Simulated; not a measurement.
Values are calculated unless marked as measured or tabulated.
Task: All-electron atom: U2+ in [Rn] 5f4 (the NIST ground configuration). Level of theory: scalar-relativistic Kohn-Sham, PBE, spin-unpolarised, spherical densities, finite nucleus; Fermi nuclear charge, rms radius 5.8571 fm (a radial shooting solver on a logarithmic mesh with Libxc functionals). Some entries of the table are withheld. Estimate them.

orbital,occ.,eigenvalue (Ry),<1/r> (bohr^-1),<r> (bohr)
1s,2,-8520.609,122.5,0.01366
2s,2,-1593.894,28.89,0.05733
2p,6,-1325.364,24.15,0.05340
3s,2,-402.9322,10.66,0.1479
3p,6,(1),9.319,0.1521
3d,10,-263.3576,8.647,0.1383
4s,2,-103.1480,4.649,0.3203
4p,6,-78.76325,4.093,0.3449
4d,10,-54.13717,(2),0.3580
4f,14,-28.03282,(3),0.3546
5s,2,-23.40176,2.094,0.6676
5p,6,-15.87281,1.806,0.7519
5d,10,-7.93281,1.493,0.8858
6s,2,-4.26387,0.8845,1.486
6p,6,-2.50428,0.7001,1.837
5f,4,-0.98305,0.8818,1.541

Result: 
(1) 3p eigenvalue (Ry): -328.3343
(2) 4d <1/r> (bohr^-1): 3.697
(3) 4f <1/r> (bohr^-1): 3.353

The calculation behind this took 0.14 s on one thread (processor not recorded).
